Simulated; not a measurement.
Results of a calculation; reference values are marked as such.
All-electron atom: Ag in [Kr] 4d10 5s1 (the NIST ground configuration).

Code: a radial shooting solver on a logarithmic mesh with Libxc functionals. Model: Dirac Kohn-Sham, Wu-Cohen GGA, spin-unpolarised, spherical densities, point nucleus.

Energy parts (hartree):
total: -5316.53897
kinetic: 5563.97172
electron-nucleus: -12894.65312
Hartree: 2162.87196
exchange-correlation: -148.72953

Orbitals (lengths in bohr, moments of r in powers of bohr; <r^-3> diverges for s and p1/2; r(max) is where P^2 peaks; r(90%) holds 90 % of the orbital's charge):
1s1/2: occ. 2; eigenvalue (hartree) -930.1963; r(90%) 0.0558; <r^2> 0.001309; r(max) 0.02016; small-component weight 2.96e-02
2s1/2: occ. 2; eigenvalue (hartree) -136.9213; r(90%) 0.208; <r^2> 0.02141; r(max) 0.1141; small-component weight 6.20e-03
2p1/2: occ. 2; eigenvalue (hartree) -127.2663; r(90%) 0.187; <r^2> 0.01600; r(max) 0.08818; small-component weight 6.22e-03
2p3/2: occ. 4; eigenvalue (hartree) -120.8221; r(90%) 0.194; <r^2> 0.01732; <r^-3> 3496; r(max) 0.09243; small-component weight 5.97e-03
3s1/2: occ. 2; eigenvalue (hartree) -25.09586; r(90%) 0.543; <r^2> 0.1554; r(max) 0.3329; small-component weight 1.74e-03
3p1/2: occ. 2; eigenvalue (hartree) -21.25263; r(90%) 0.543; <r^2> 0.1509; r(max) 0.3192; small-component weight 1.69e-03
3p3/2: occ. 4; eigenvalue (hartree) -20.11558; r(90%) 0.558; <r^2> 0.1599; <r^-3> 627.2; r(max) 0.3292; small-component weight 1.62e-03
3d3/2: occ. 4; eigenvalue (hartree) -13.30164; r(90%) 0.545; <r^2> 0.1410; <r^-3> 96.35; r(max) 0.2721; small-component weight 1.51e-03
3d5/2: occ. 6; eigenvalue (hartree) -13.07267; r(90%) 0.550; <r^2> 0.1437; <r^-3> 90.69; r(max) 0.2749; small-component weight 1.49e-03
4s1/2: occ. 2; eigenvalue (hartree) -3.48970; r(90%) 1.33; <r^2> 0.9428; r(max) 0.8223; small-component weight 4.43e-04
4p1/2: occ. 2; eigenvalue (hartree) -2.27992; r(90%) 1.45; <r^2> 1.101; r(max) 0.8594; small-component weight 3.85e-04
4p3/2: occ. 4; eigenvalue (hartree) -2.09201; r(90%) 1.50; <r^2> 1.174; <r^-3> 103.5; r(max) 0.8845; small-component weight 3.64e-04
4d3/2: occ. 4; eigenvalue (hartree) -0.28623; r(90%) 2.29; <r^2> 2.449; <r^-3> 8.933; r(max) 1.030; small-component weight 2.08e-04
4d5/2: occ. 6; eigenvalue (hartree) -0.26572; r(90%) 2.34; <r^2> 2.551; <r^-3> 8.241; r(max) 1.042; small-component weight 2.02e-04
5s1/2: occ. 1; eigenvalue (hartree) -0.16195; r(90%) 4.80; <r^2> 11.39; r(max) 2.483; small-component weight 3.78e-05

The highest occupied level is 5s1/2 at -4.407 eV. For comparison, the ionisation energy in NIST's Atomic Spectra Database is 7.576 eV (measured). In exact Kohn-Sham theory the highest level is minus the ionisation energy, but local and semilocal functionals leave it too shallow, through self-interaction and a potential that decays too fast; potentials with the right tail come closer.

Beside tabulated values, note that spin-unpolarised runs miss the spin-polarisation part of the exchange energy of open shells.

Cost: the run behind this took 0.17 s of wall time on one thread (processor not recorded).
